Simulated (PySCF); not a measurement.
Cl$_{4}$Si, singlet, geometry from GFN2-xTB; B3LYP/pcseg-1 run with PySCF.

A correct input:

Here is a job for PySCF.
```python
from pyscf import gto, scf, dft

mol = gto.Mole()
mol.atom = '''
Si
Cl 1 2.014282
Cl 1 2.014282 2 109.471221
Cl 1 2.014282 3 109.471221 2 120.000000
Cl 1 2.014282 4 109.471221 3 -120.000000
'''
mol.basis = 'pcseg-1'
mol.verbose = 4
mol.build()

mf = dft.RKS(mol)
mf.xc = 'b3lyp'
mf.kernel()
```

It converges to -2130.48617 Eh.

Edit:
```diff
 mol.basis = 'pcseg-1'
+mol.charge = 1
 mol.build()
```

Question: Predict the outcome of the edited job.

Answer: The charge was typed as 1. The program stops before any SCF cycle: `RuntimeError: Electron number 81 and spin 0 are not consistent`.

Edit:
```diff
 '''
-mol.basis = 'pcseg-1'
+mol.basis = 'pcsegg-1'
 mol.build()
```

Question: What happens when this is run?

Answer: The basis name is misspelt as pcsegg-1. The program stops before any SCF cycle: `pyscf.lib.exceptions.BasisNotFoundError: pcsegg-1`.

Edit:
```diff
 mf.xc = 'b3lyp'
+mf.disp = 'd3-bj'
 mf.kernel()
```

Question: What does the program do after this edit?

Answer: The dispersion key is misspelt. The program stops before any SCF cycle: `ValueError: Unknown dispersion version d3-bj.`.

Edit:
```diff
 Cl 1 2.014282
-Cl 1 2.014282 2 109.471221
+Cl 1 2.014282 1 109.471221
 Cl 1 2.014282 3 109.471221 2 120.000000
```

Question: What happens when this is run?

Answer: Row 3 names one atom for both the bond and the angle. The program stops before any SCF cycle: `numpy.linalg.LinAlgError: A singular matrix detected: slice(s) [0] are singular.`.
